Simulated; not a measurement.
Problem. The mean radii <r> (bohr) of the occupied orbitals of an atom or ion are listed with their occupations. All-electron calculation, scalar-relativistic Kohn-Sham, PBE, spin-unpolarised, spherical densities, finite nucleus; Fermi nuclear charge, rms radius of each element as measured or else 0.836 A^(1/3) + 0.57 fm. Program: a radial shooting solver on a logarithmic mesh with Libxc functionals.

orbital  occ.      <r>
1s          2  0.01143
2s          2  0.04791
2p          6  0.04634
3s          2   0.1241
3p          6   0.1311
3d         10   0.1201
4s          2   0.2653
4p          6   0.2909
4d         10   0.2999
4f         14   0.2873
5s          2   0.5249
5p          6   0.5882
5d         10   0.6491
6s          2   0.9531
5f          1   0.7262

Name the element and its charge.

Solution. Z = 103, lawrencium, charge +22: Lr22+ in [Hg] 5f1. The 1s radius gives Z: for a bare nucleus <r> = (2 gamma + 1)/(2Z) with gamma = sqrt(1 - (Z/c)^2), 0.01126 bohr for Z = 103, and screening makes it slightly larger (0.01143 here). The occupations add up to 81, and the charge is Z minus that.

The run behind this needed 0.17 s on one thread (processor not recorded).
